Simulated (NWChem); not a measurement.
Species: BNH6O2; SMILES of its parts N.B(O)O

```xyz
10

B      0.0728    -0.1548    -0.5370
H      0.0480     0.0556    -1.7569
O      1.3379    -0.5433    -0.0109
H      1.2012    -1.3191     0.5403
O     -1.0369    -0.8749    -0.0012
H     -1.5861    -1.2239    -0.7047
N     -0.1067     1.4229     0.0977
H     -0.9285     1.9035    -0.2673
H      0.7260     1.9726    -0.1132
H     -0.1926     1.3471     1.1127
```
Atoms are numbered in this order, from 1.

Results from NWChem. Pople sets run with spherical d functions. Structure relaxed at the PBE0/def2-SVP level. B3LYP is NWChem's, with the RPA form of VWN correlation. Atomic charges in e: unrestrained fits to the electrostatic potential beside Mulliken populations; buried atoms are poorly determined by the fit.

For level Hartree-Fock/6-31G*:

```yaml
ESP B1: 0.94
Mulliken B1: 0.82
ESP O3: -0.88
Mulliken O3: -0.84
Mulliken O5: -0.86
ESP N7: -0.43
Mulliken N7: -1.01
```

**Question.** How do the values read with level B3LYP/def2-SVP instead?

**Answer.** The ESP B1 comes out as 0.74. The Mulliken B1 comes out as -0.01, the ESP O3 is -0.77 and the Mulliken O3 is -0.25. The Mulliken O5 is -0.26. The ESP N7 is -0.26 and the Mulliken N7 is 0.01.
